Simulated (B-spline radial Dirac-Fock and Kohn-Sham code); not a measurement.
## Elastic scattering of 500 eV electrons by the Rg atom

Level of theory: relativistic (Dirac) partial waves in the static field of the Dirac-Fock atom with Furness-McCarthy exchange, without polarisation or absorption potentials; a radial B-spline solver.

Input of the calculation (task.json; shells as n, l, electrons):

```json
{"items": [{
  "Z": 111,
  "q": 0,
  "cfg": [[1, 0, 2], [2, 0, 2], [2, 1, 6], [3, 0, 2], [3, 1, 6], [3, 2, 10], [4, 0, 2], [4, 1, 6], [4, 2, 10], [4, 3, 14], [5, 0, 2], [5, 1, 6], [5, 2, 10], [5, 3, 14], [6, 0, 2], [6, 1, 6], [6, 2, 10], [7, 0, 1]],
  "A": 282,
  "rrms": 6.0522,
  "do": "elastic",
  "energies": [[500, 0]],
  "theta": [0, 1, 2, 3, 5, 7, 10, 15, 20, 25, 30, 40, 50, 60, 70, 80, 90, 100, 110, 120, 130, 140, 150, 160, 170, 180]
}]}
```

Command: `python xray2_run.py task.json out`

```
θ (°)  dσ/dΩ (a₀²/sr)  Sherman function
    0            97.0             0.000
    1            95.7            -0.001
    2            91.7            -0.001
    3            85.5            -0.002
    5            68.7            -0.003
    7            50.1            -0.006
   10            26.4            -0.012
   15            6.37            -0.038
   20            1.81            -0.037
   25            2.00             0.061
   30            2.38             0.103
   40            1.03             0.199
   50          0.0187            -0.781
   60           0.674            -0.152
   70           0.915            -0.042
   80           0.273             0.048
   90          0.0299            -0.660
  100           0.293            -0.243
  110           0.256            -0.279
  120          0.0419            -0.615
  130           0.153             0.131
  140           0.256             0.130
  150          0.0459             0.298
  160           0.159            -0.085
  170           0.936            -0.021
  180            1.44             0.000
```

The total elastic cross section is 12.8 a₀², the first transport cross section 3.56 a₀² and the second, weighted with (3/2) sin²θ, 4.84 a₀². The mean deflection is ⟨1 − cos θ⟩ = 0.278, and 9.8 % of the collisions scatter beyond 90°.

On this grid of angles the cross section has minima near 20°, 50°, 90°, 120°, 150°, from interference among the few low partial waves with large phase shifts.
